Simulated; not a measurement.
Species: Cr II. Configuration: [Ar] 3d5. Method: scalar-relativistic Kohn-Sham, BLYP, spin-polarised, spherical densities, finite nucleus; open shells are filled with parallel spins first; Fermi nuclear charge, rms radius 3.6452 fm; computed with a radial shooting solver on a logarithmic mesh with Libxc functionals.

Unscreened Slater integrals over Kohn-Sham orbitals (hartree). They are taken over the spin-up orbitals.

integral      value
F0(3d,3d)   0.68176
F2(3d,3d)   0.30167
F4(3d,3d)   0.18516
F0(3d,3p)   0.78690
F2(3d,3p)   0.35777
G1(3d,3p)   0.44424
G3(3d,3p)   0.26491
F0(3d,3s)   0.80785
G2(3d,3s)   0.33193
F0(3d,2p)   0.99268
F2(3d,2p)   0.16295
G1(3d,2p)   0.11352
G3(3d,2p)  0.064285
F0(3p,3p)   0.93581
F2(3p,3p)   0.46664
F0(3p,3s)   0.96550
G1(3p,3s)   0.63904
F0(3p,2p)    1.2778
F2(3p,2p)   0.24667
G0(3p,2p)  0.096191
G2(3p,2p)   0.10010
F0(3s,3s)   0.99832
F0(3s,2p)    1.3314
G1(3s,2p)   0.10764
F0(2p,2p)    3.5145
F2(2p,2p)    1.6507

Derived for the open shells (J is the average intra-shell exchange parameter used in DFT+U). 3d: Racah B = F2/49 - 5 F4/441 = 0.004057 hartree, C = 35 F4/441 = 0.01470 hartree, C/B = 3.62, F4/F2 = 0.614, J = (F2 + F4)/14 = 0.03477 hartree.

Cost: the calculation behind this took 0.21 s of wall time on one thread (processor not recorded).
